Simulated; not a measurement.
The fermium ion Fm86+, configuration [Ne] 3s2 3p2. Calculated with a radial shooting solver on a logarithmic mesh with Libxc functionals: scalar-relativistic Kohn-Sham, r2SCAN, spin-polarised, spherical densities, finite nucleus; open shells are filled with parallel spins first (spin-orbit coupling, left out, can overturn this in heavy ions); meta-GGA in the generalised Kohn-Sham scheme; Fermi nuclear charge, rms radius 5.89 fm (estimated from 0.836 A^(1/3) + 0.57 fm).

Radial electron density D(r) = 4 pi r^2 rho(r):

```
   r/bohr * D(r) (the largest magnitude, 172, reaches the edge; | marks zero)
0.0005558 |    *
0.0006898 |      *
0.0008561 |        *
 0.001054 |           *
 0.001308 |              *
 0.001611 |                  *
 0.001999 |                      *
 0.002481 |                           *
 0.003055 |                                 *
 0.003791 |                                      *
 0.004705 |                                          *
 0.005793 |                                             *
  0.00719 |                                              *
 0.008923 |                                             *
  0.01099 |                                         *
  0.01363 |                                      *
  0.01679 |                                     *
  0.02083 |                                        *
  0.02586 |                                               *
  0.03184 |                                                     *
  0.03951 |                                                      *
  0.04904 |                                             *
  0.06038 |                               *
  0.07494 |                   *
    0.093 |               *
   0.1145 |              *
   0.1421 |          *
    0.175 |    *
   0.2172 |*
   0.2695 *
   0.3318 *
   0.4118 *
```

D(r) has 2 maxima, at r = 0.00702, 0.0362 bohr, and minima at 0.0161 bohr, inside which lie 1.90 electrons.

The run behind this took 0.11 s (wall time) on one thread (processor not recorded).
